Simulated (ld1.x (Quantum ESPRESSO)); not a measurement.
An odd input for ld1.x (Quantum ESPRESSO) 7.5 (antimony (Sb))

Command:

```bash
ld1.x < Sb.in > Sb.out
```

Input:

```
&input
   title='Sb', zed=51., rel=1, dft='PZ', iswitch=3, rmax=500.,
   config='[Kr] 4d10 5s2 5p1.5 5d-2',
   nld=3, rlderiv=2.40, eminld=-4.0, emaxld=5.0, deld=0.02
 /
 &inputp
   pseudotype=3, lpaw=.true., tm=.true., lloc=-1, rcloc=1.65,
   nlcc=.false.,
   which_augfun='PSQ', rmatch_augfun_nc=.true.,
   file_pseudopw='Sb.UPF', file_wfcaegen='ae.wfc', file_wfcncgen='nc.wfc', file_beta='beta', file_chi='chi', file_wfcusgen='us.wfc'
 /
6
5S  1  0   2.00   0.00  1.65  2.20  0.0
5S  1  0   0.00   3.00  1.65  2.20  0.0
5P  2  1   1.50   0.00  1.45  1.95  0.0
5P  2  1   0.00   0.10  1.45  1.95  0.0
5D  3  2  -2.00  -0.15  1.30  1.75  0.0
5D  3  2  -2.00   1.70  1.30  1.75  0.0
 &test
   configts(1)='5s2 5p1.5'
 /
```

Output (end):

```

     Ekin =   13541.963851 Ry,    6770.981926 Ha,  184247.804441 eV
     Encl =  -31285.227867 Ry,  -15642.613934 Ha, -425657.209648 eV
     Eh   =    5120.862084 Ry,    2560.431042 Ha,   69672.878035 eV
     Exc  =    -328.383716 Ry,    -164.191858 Ha,   -4467.888070 eV

     normalization and overlap integrals

     s(1S/1S) =  1.000000  <r> =   0.0284  <r2> =    0.0011  r(max) =   0.0184
     s(2S/2S) =  1.000000  <r> =   0.1227  <r2> =    0.0178  r(max) =   0.1034
     s(2P/2P) =  1.000000  <r> =   0.1072  <r2> =    0.0140  r(max) =   0.0826
     s(3S/3S) =  1.000000  <r> =   0.3311  <r2> =    0.1253  r(max) =   0.2991
     s(3P/3P) =  1.000000  <r> =   0.3292  <r2> =    0.1257  r(max) =   0.2954
     s(4S/4S) =  1.000000  <r> =   0.7906  <r2> =    0.7073  r(max) =   0.7176
     s(4P/4P) =  1.000000  <r> =   0.8521  <r2> =    0.8296  r(max) =   0.7639
     s(3D/3D) =  1.000000  <r> =   0.3056  <r2> =    0.1108  r(max) =   0.2449
     s(4D/4D) =  1.000000  <r> =   1.0282  <r2> =    1.2483  r(max) =   0.8442
     s(5S/5S) =  1.000000  <r> =   2.1155  <r2> =    5.0484  r(max) =   1.8555
     s(5P/5P) =  1.000000  <r> =   2.5621  <r2> =    7.4481  r(max) =   2.2104

     ------------------------ End of All-electron run ------------------------

     --------------------- Generating PAW atomic setup --------------------

      Generating local potential from pseudized AE potential:
      Matching radius rcloc =   1.6500

      Local pseudo, rcloc= 1.638 Estimated cut-off energy=     8.94 Ry

      Computing core charge for PAW:

       r > 1.64 : true rho core
       r < 1.64 : rho core = a sin(br)/r    a=   4.50  b=   1.65

      Integrated core pseudo-charge :   5.71
      Wfc-us  5S rcutus= 2.210  Estimated cut-off energy=     9.78 Ry
     Message from routine find_qi:
     qmax not found

 %%%%%%%%%%%%%%%%%%%%%%%%%%%%%%%%%%%%%%%%%%%%%%%%%%%%%%%%%%%%%%%%%%%%%%%%%%%%%%
     Error in routine compute_phius (1):
     problems with find_qi
 %%%%%%%%%%%%%%%%%%%%%%%%%%%%%%%%%%%%%%%%%%%%%%%%%%%%%%%%%%%%%%%%%%%%%%%%%%%%%%

     stopping ...
```

**Question.** This input was made by a single change from one that runs to its end. What was changed?

**Answer.** The change: mesh end rmax=500.. The program stops during the generation: "compute_phius: problems with find_qi". Messages: qmax not found.

Run times: of two timed runs behind this (1 unconverged or failed), the shorter lasted 0.14 s of wall time and the longer 1.4 s, on one thread (processor not recorded).
